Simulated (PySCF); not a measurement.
Compound: C4H8O4Si.
Bonds: C1–O2, O2–C3, C3–O4 (double), C3–Si5, Si5–O6, O6–C7, C7–C8, C7–O9 (double). Hydrogens: H10, H11, H12 on C1; H13, H14 on Si5; H15, H16, H17 on C8.

The same species was optimised twice, with GFN2-xTB and with PBE0-D3(BJ)/def2-SVP (PySCF), and the same property calculations (PySCF, gas phase) were run on both structures.

```
      coordinate  GFN2-xTB  PBE0-D3(BJ)/def2-SVP  change
      Si5–O6 (Å)     1.651                 1.713  +0.062
       C7=O9 (Å)     1.199                 1.206  +0.007
       C7–C8 (Å)     1.500                 1.496  -0.004
       O6–C7 (Å)     1.336                 1.340  +0.004
       C1–O2 (Å)     1.424                 1.422  -0.002
      C3–Si5 (Å)     1.913                 1.913   0.000
       O2–C3 (Å)     1.333                 1.333   0.000
       C3=O4 (Å)     1.207                 1.207   0.000
   Si5–O6–C7 (°)     122.8                 115.8    -7.0
   C3–Si5–O6 (°)     103.0                 106.2    +3.2
   O4–C3–Si5 (°)     122.9                 119.8    -3.1
   O2–C3–Si5 (°)     113.9                 116.5    +2.6
    C1–O2–C3 (°)     116.8                 116.0    -0.8
    O6–C7–O9 (°)     121.9                 121.1    -0.8
    O6–C7–C8 (°)     112.5                 113.2    +0.7
    O2–C3–O4 (°)     123.3                 123.8    +0.5
 C1–O2–C3–O4 (°)         0                     0       0
O2–C3–Si5–O6 (°)        12                     5      -7
C3–Si5–O6–C7 (°)      -174                   180      -6
Si5–O6–C7–C8 (°)      -179                   179      -2
```

Rotational constants: A = 2903, B = 709.9, C = 581.1 MHz (GFN2-xTB) against A = 3112, B = 672.6, C = 561.0 MHz (PBE0-D3(BJ)/def2-SVP). Atoms that the bonding makes alike are paired by their places after alignment.

On the GFN2-xTB structure: HOMO (eV) -7.87 [PBE0/pcSseg-1]; LUMO (eV) -0.65 [PBE0/pcSseg-1]; dipole (D) 3.44 [PBE0/pcSseg-1]; GIAO shielding of C1 (ppm) 134.0 [PBE0/pcSseg-1]; GIAO shielding of O2 (ppm) 111.9 [PBE0/pcSseg-1]; GIAO shielding of C3 (ppm) -0.1 [PBE0/pcSseg-1]; GIAO shielding of O4 (ppm) -182.0 [PBE0/pcSseg-1]; GIAO shielding of Si5 (ppm) 401.4 [PBE0/pcSseg-1]; GIAO shielding of O6 (ppm) 137.6 [PBE0/pcSseg-1]; GIAO shielding of C7 (ppm) 10.4 [PBE0/pcSseg-1]; GIAO shielding of C8 (ppm) 163.2 [PBE0/pcSseg-1].

Problem. What do these properties become on the PBE0-D3(BJ)/def2-SVP structure?

Solution. 
```
                                    property          level  on GFN2-xTB  on PBE0-D3(BJ)/def2-SVP  change
                                   HOMO (eV)  PBE0/pcSseg-1        -7.87                    -7.94   -0.07
                                   LUMO (eV)  PBE0/pcSseg-1        -0.65                    -0.65    0.00
                                  dipole (D)  PBE0/pcSseg-1         3.44                     3.49   +0.05
energy, GFN2-xTB geometry as zero (kcal/mol)  PBE0/pcSseg-1          0.0                     -2.0    -2.0
                  GIAO shielding of C1 (ppm)  PBE0/pcSseg-1        134.0                    133.3    -0.7
                  GIAO shielding of O2 (ppm)  PBE0/pcSseg-1        111.9                    112.3    +0.4
                  GIAO shielding of C3 (ppm)  PBE0/pcSseg-1         -0.1                     -1.1    -1.0
                  GIAO shielding of O4 (ppm)  PBE0/pcSseg-1       -182.0                   -179.5    +2.5
                 GIAO shielding of Si5 (ppm)  PBE0/pcSseg-1        401.4                    399.0    -2.4
                  GIAO shielding of O6 (ppm)  PBE0/pcSseg-1        137.6                    123.1   -14.5
                  GIAO shielding of C7 (ppm)  PBE0/pcSseg-1         10.4                      6.2    -4.2
                  GIAO shielding of C8 (ppm)  PBE0/pcSseg-1        163.2                    162.2    -1.0
```

The heavy atoms differ by 0.176 Å rms after alignment (one structure mirrored). Among the bonds compared Si5–O6 changes most (+0.062 Å). Changes are differences of the printed values. Neither structure is proved a minimum here.

The values belong to the conformer `[CH3:1][O:2][C:3](=[O:4])[SiH2:5][O:6][C:7]([CH3:8])=[O:9]`: C1–O2–C3–O4 0°, O2–C3–Si5–O6 5°, C3–Si5–O6–C7 180°, Si5–O6–C7–C8 179°.

Wall-clock times with 17 atoms in the input: PBE0/pcSseg-1 NMR shielding (2 runs), 23 s to 2.2 min each; PBE0-D3(BJ)/def2-SVP geometry optimisation, 2.6 min. They ran on one thread of Arm Neoverse V2 (where recorded). Each time covers all that its run computed. Some hosts were shared with other jobs, which can slow a run.
